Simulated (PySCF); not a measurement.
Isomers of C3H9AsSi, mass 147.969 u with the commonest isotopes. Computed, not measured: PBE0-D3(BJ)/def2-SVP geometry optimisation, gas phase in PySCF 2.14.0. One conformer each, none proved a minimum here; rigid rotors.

Problem. Order these by radius of gyration √(Σ m r²/M), smallest first.
A. `[CH2:1]=[CH:2][CH2:3][AsH:4][SiH3:5]` with C1–C2–C3–As4 -106°, C2–C3–As4–Si5 -47°
B. `[AsH2:1][SiH2:2][CH:3]1[CH2:4][CH2:5]1` with H–As1–Si2–C3 85° and 178°, As1–Si2–C3–C4 -30°
C. `[CH2:1]=[CH:2][CH2:3][SiH2:4][AsH2:5]` with C1–C2–C3–Si4 104°, C2–C3–Si4–As5 52°, C3–Si4–As5–H -82° and -175°

Solution. A (1.756 Å), B (1.776 Å), C (1.923 Å).

Problem. Order these by out-of-plane moment Σ m c² = (Ia + Ib − Ic)/2, largest first.
A. `[AsH2:1][SiH2:2][CH:3]1[CH2:4][CH2:5]1` with H–As1–Si2–C3 85° and 178°, As1–Si2–C3–C4 -30°
B. `[CH2:1]=[CH:2][CH2:3][AsH:4][SiH3:5]` with C1–C2–C3–As4 -106°, C2–C3–As4–Si5 -47°
C. `[CH2:1]=[CH:2][CH2:3][SiH2:4][AsH2:5]` with C1–C2–C3–Si4 104°, C2–C3–Si4–As5 52°, C3–Si4–As5–H -82° and -175°

Solution. A (24.99 u·Å²), B (22.74 u·Å²), C (21.71 u·Å²).

Problem. Order these by rotational constant B, smallest first.
A. `[AsH2:1][SiH2:2][CH:3]1[CH2:4][CH2:5]1` with H–As1–Si2–C3 85° and 178°, As1–Si2–C3–C4 -30°
B. `[CH2:1]=[CH:2][CH2:3][SiH2:4][AsH2:5]` with C1–C2–C3–Si4 104°, C2–C3–Si4–As5 52°, C3–Si4–As5–H -82° and -175°
C. `[CH2:1]=[CH:2][CH2:3][AsH:4][SiH3:5]` with C1–C2–C3–As4 -106°, C2–C3–As4–Si5 -47°

Solution. B (1127 MHz), A (1353 MHz), C (1581 MHz).

```tsv
SMILES	point group	Ia (u·Å²)	Ib (u·Å²)	Ic (u·Å²)	κ	μa (D)	μb (D)	μc (D)
C=CC[SiH2][AsH2]	C1	120.29	448.56	525.43	-0.90	0.55	0.29	0.10
[AsH2][SiH2]C1CC1	–	118.15	373.44	441.61	-0.87	0.95	0.04	0.34
C=CC[AsH][SiH3]	C1	159.19	319.63	433.34	-0.59	0.70	0.12	0.13
```

Time and hardware: 3 timed runs behind this (PBE0-D3(BJ)/def2-SVP geometry optimisation; inputs of 14 atoms) took 43 s to 2.7 min of wall time each, on one thread of AMD EPYC 9R45 or Arm Neoverse V2 (where recorded). Some hosts were shared, so the times are rough.
